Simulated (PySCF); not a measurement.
These compounds are isomers of formula C6H9N3.

A. `C1C(N2N=CC(C)=N2)C1`
B. SMILES CC(C)c1ccnnn1
C. SMILES CCc1cnnnc1C
D. `N1(CC)N=CC(C=C)=N1`
E. SMILES C(C1=CN=NN1C=C)C

Spectrum 1. ¹H NMR (500 MHz, computed): δ 7.46 (s, 1H), 3.50 (m, 1H), 2.47 (s, 3H), 1.13 (m, 2H), 1.01 (m, 2H). ¹³C{¹H} NMR (computed): δ 147.7 (C), 138.4 (CH), 34.3 (CH), 12.9 (CH3), 10.3 (CH2).

Spectrum 2. ¹H NMR (500 MHz, computed): δ 8.93 (s, 1H), 2.92 (s, 3H), 2.56 (q, 2H), 1.21 (t, 3H). ¹³C{¹H} NMR (computed): δ 160.4 (C), 153.3 (CH), 138.6 (C), 26.7 (CH2), 22.1 (CH3), 17.9 (CH3).

Spectrum 3. ¹H NMR (500 MHz, computed): δ 7.51 (s, 1H), 7.14 (m, 1H), 7.04 (m, 1H), 5.41 (m, 1H), 2.78 (q, 2H), 1.19 (t, 3H). ¹³C{¹H} NMR (computed): δ 144.3 (C), 136.2 (CH), 131.7 (CH), 111.0 (CH2), 20.5 (CH2), 18.6 (CH3).

Spectrum 4. ¹H NMR (500 MHz, computed): δ 9.08 (d, 1H), 7.05 (d, 1H), 2.73 (sept, 1H), 1.63 (d, 6H). ¹³C{¹H} NMR (computed): δ 173.5 (C), 153.7 (CH), 122.2 (CH), 41.3 (CH), 25.5 (CH3).

Spectrum 5. ¹H NMR (500 MHz, computed): δ 7.97 (s, 1H), 7.10 (m, 1H), 6.13 (m, 1H), 5.68 (m, 1H), 4.44 (q, 2H), 1.45 (t, 3H). ¹³C{¹H} NMR (computed): δ 152.4 (C), 135.8 (CH), 135.5 (CH), 120.6 (CH2), 51.5 (CH2), 19.2 (CH3).

PySCF 2.14 calculation with structure optimised with GFN2-xTB and shielding tensors at PBE0/pcSseg-1 (GIAO); rapidly exchanging positions averaged, non-relativistic, one conformer, gas phase.

Shifts are taken against calculated references (same method and geometry level): TMS for ¹H and ¹³C. Where no couplings were computed, multiplicities follow the n + 1 count of equivalent neighbours, and m marks all less simple cases (inequivalent or close neighbours, rings, F or P nearby). Shifts are as computed. Against solution values, carbons near 30 ppm lie about +3 ppm off and those near 130 ppm about +5 ppm. Of 1211 compounds with measured shifts, 218 miss one by over three times the rms of a fit or turn the order of signals round; such compounds aren't used in these exercises.

Task: Match each spectrum to its structure.

Result: 1–A, 2–C, 3–E, 4–B, 5–D.

- Spectrum 1 (A): 5 ¹³C signals; δC 34.3 is a three-membered-ring carbon; δC 12.9 is a methyl carbon on an aromatic ring.
- Spectrum 2 (C): 6 ¹³C signals; δC 153.3 is an aromatic CH next to a ring nitrogen; δC 26.7 is an sp3 CH2 on an aromatic ring.
- Spectrum 3 (E): 6 ¹³C signals; δC 131.7 is an alkene CH; δC 111.0 is a terminal =CH2 carbon.
- Spectrum 4 (B): 5 ¹³C signals; δC 153.7 is an aromatic CH next to a ring nitrogen; δC 41.3 is an sp3 CH on an aromatic ring.
- Spectrum 5 (D): 6 ¹³C signals; δC 135.8 is an alkene CH; δC 120.6 is a terminal =CH2 carbon.

Time and hardware: 5 timed runs behind this (PBE0/pcSseg-1 NMR shielding; inputs of 18 atoms) took 24 to 38 s of wall time each (median 34 s), on one thread of Arm Neoverse V1 or Arm Neoverse V2. The hosts were shared with other jobs, which can slow a run.
